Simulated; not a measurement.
The gradient vanishes at this geometry of CH2S2.

```xyz
5

C      0.0398     0.6334     0.4548
S     -1.5289     0.6608    -0.0967
S      1.0511    -0.6168    -0.0463
H     -1.7383    -0.4360    -0.9362
H      2.1764    -0.2413     0.6245
```
Charge 0, spin multiplicity 1.

Q: Is this stationary point a minimum or a saddle point for PBE/def2-TZVP, restricted? Give the evidence from the Hessian.

A: Minimum. Modes (cm⁻¹): 248, 508, 559, 631, 906, 936, 1055, 2245, 2520. Another start of this set ends 34.3 kcal/mol lower at this level (bonds 1 C–H, 2 C–S, 1 H–S; Cs).
